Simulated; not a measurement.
Isoelectronic series with 10 electrons, all held in the configuration [Ne], which need not be the ground one along the series. All-electron calculation, scalar-relativistic Kohn-Sham, SCAN, spin-polarised, spherical densities, finite nucleus; meta-GGA in the generalised Kohn-Sham scheme; Fermi nuclear charge, rms radius of each element as measured or else 0.836 A^(1/3) + 0.57 fm. Program: a radial shooting solver on a logarithmic mesh with Libxc functionals. Total energies (hartree) and mean radii <r> (bohr):

Lu61+: E (hartree) -10093.1779; 2p 0.07143; 2s 0.08046; 1s 0.01930
W64+: E (hartree) -11059.0055; 2p 0.06805; 2s 0.07630; 1s 0.01833
Ir67+: E (hartree) -12079.6146; 2p 0.06494; 2s 0.07245; 1s 0.01742
Hg70+: E (hartree) -13157.3197; 2p 0.06206; 2s 0.06886; 1s 0.01658
Bi73+: E (hartree) -14294.7399; 2p 0.05939; 2s 0.06549; 1s 0.01578
Rn76+: E (hartree) -15494.5061; 2p 0.05691; 2s 0.06234; 1s 0.01503
Ac79+: E (hartree) -16760.5960; 2p 0.05459; 2s 0.05936; 1s 0.01432
U82+: E (hartree) -18095.5314; 2p 0.05242; 2s 0.05655; 1s 0.01364
Am85+: E (hartree) -19504.6667; 2p 0.05039; 2s 0.05387; 1s 0.01300
Cf88+: E (hartree) -20993.1409; 2p 0.04847; 2s 0.05132; 1s 0.01238
Md91+: E (hartree) -22565.0667; 2p 0.04667; 2s 0.04889; 1s 0.01179
Rf94+: E (hartree) -24227.2041; 2p 0.04497; 2s 0.04656; 1s 0.01123
Bh97+: E (hartree) -25987.6114; 2p 0.04335; 2s 0.04431; 1s 0.01068
Ds100+: E (hartree) -27853.1104; 2p 0.04182; 2s 0.04215; 1s 0.01014
Lv106+: E (hartree) -31945.7730; 2p 0.03899; 2s 0.03802; 1s 0.009122

Run times: 15 timed runs behind this needed 0.15 to 0.23 s of wall time each (median 0.16 s), on one thread (processor not recorded).
